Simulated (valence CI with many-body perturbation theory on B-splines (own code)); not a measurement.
# Isoelectronic trend, 71 electrons, Cn41+ to Og47+

Method: configuration interaction combined with many-body perturbation theory (CI+MBPT): three valence electrons over a frozen Dirac-Fock core [Xe] 4f14, radial functions for each j: 9 s, 9 p, 10 d, 8 f, 5 g, 3 h, 1 i, with the one-electron correlation potential Σ1, the two-electron term Σ2, the three-electron term Σ3, Breit, model QED; selected CI, second order for the rest (own B-spline code, finite nucleus). Basis and details of the method differ along the sequence, and some ions are missing.

Excitation energies in eV above the lowest level of each ion. Labels name the leading LS component, so a column can jump where levels mix; a blank means that no level of the computed list carries the label, and where several do, the lowest of them is shown. The ionisation energies from NIST are mostly theoretical or semi-empirical. By estimate, terms of the open shell hold to 2 to 4 % up to charges of about 25 and to about 1 % beyond; near the neutral end and where shells cross, configurations can be misplaced by 0.1 to 0.6 eV.

```tsv
Ion	Lowest level	IE (eV)	IE, NIST (eV)	5d³ ⁴F_5/2	5d³ ²G_7/2	5d³ ⁴F_9/2	5d³ ²P_1/2	5d³ ²H_11/2	5d³ ²F_7/2	5d³ ²F_5/2
Cn41+	5d³ ²D_3/2	1536		37.84	41.41	80.37	82.54	83.44	85.95	86.01
Fl43+	5d³ ²D_3/2	1663.4		42.50	46.19	89.84	92.07	93.00	95.59	95.68
Mc44+	5d³ ²D_3/2	1728.8		44.97	48.73	94.86	97.13	98.07	100.7	100.8
Lv45+	5d³ ²D_3/2	1795.6		47.54	51.37	100.1	102.4	103.3	106.0	106.1
Ts46+	5d³ ²D_3/2	1863.5		50.21	54.11	105.5	107.8	108.8	111.5	111.7
Og47+	5d³ ²D_3/2	1932.6		52.99	56.95	111.1	113.5	114.5	117.2	117.4
```

Task: Does the computed ground configuration or its J change in this range?

Result: No, it stays 5d³ with J = 3/2; its leading component is 42 % ²D at the start and 43 % ²D at the end, where the leading jj configuration holds 100 %.

Shares of the ionisation energy in eV, for some of the ions:

```tsv
Ion	Σ1	Σ2	Σ3	Breit	QED
Cn41+	2.73	1.40	-0.0141	-1.38	0.128
Mc44+	2.80	1.45	-0.0175	-1.62	0.137
Ts46+	2.85	1.49	-0.0198	-1.79	0.141
```

Cost: 6 timed runs behind this took 64 s to 2 min of wall time each (median 75 s), on one thread of various AMD EPYC and Arm Neoverse processors. The hosts were shared with other jobs.
